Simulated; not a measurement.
# Two structures, one formula

Two relaxed structures of C2H6BN, closed shell (PBE0-D4/def2-TZVP; forces vanish, vibrations not checked).

A:

B1  (-0.332, 1.093, -0.471)
C2  (-1.078, -0.316, -0.520)
C3  (0.206, -0.830, 0.180)
N4  (0.770, 0.517, 0.158)
H5  (-0.528, 2.225, -0.799)
H6  (-1.987, -0.421, 0.076)
H7  (0.052, -1.224, 1.190)
H8  (0.784, -1.558, -0.398)
H9  (-1.258, -0.752, -1.504)
H10  (1.668, 0.800, 0.513)
(Å)

B:

```xyz
10
angstrom
B -0.6274 1.4057 -0.4892
C -0.7478 -0.0148 -0.0267
C 0.2926 -0.7561 0.4647
N 1.5618 -0.3554 0.6128
H -1.5695 2.0130 -0.9120
H -1.6955 -0.5433 -0.0588
H 0.1306 -1.7846 0.7835
H 2.2619 -0.9667 0.9845
H 0.4296 1.9881 -0.4504
H 1.8235 0.5795 0.3496
```

Program: an electronic-structure code. Basis: def2-TZVPP. Cores are frozen in the correlated methods. B3LYP uses VWN-RPA correlation.

Problem. Which structure is lower at CCSD(T), and by how much? (An estimate is asked for; the value comes from the calculation.)

Solution. The calculation gives: A, by 92.1 kJ/mol (electronic energy, against the other). By their contacts, A is C₂H₆BN ([BH]1[CH2][CH2][NH]1) and B is C₂H₆BN ([BH2][CH][CH][NH2]).

All methods give the same order:

```csv
method,E(B) − E(A) (kJ/mol)
PBE-D4,79.0
r2SCAN-D4,75.3
PBE0-D4,89.5
B3LYP-D4,67.7
wB97M-V,89.3
HF,69.5
MP2,95.4
CCSD,94.1
CCSD(T),92.1
```

T1 diagnostic: at most 0.014.

Labels in which every atom is bracketed show which atoms are joined, not bond orders.

For scale, one of the runs: CCSD(T)/def2-TZVPP, 208 basis functions, launched by `dft run in.yaml --threads 2 --pin off --events-out ev --progress --plain --max-ram 4352MiB`. Hardware: 2 CPU threads of an Arm Neoverse V1, shared host. Wall time 74 s; peak host memory 2.9 GiB.
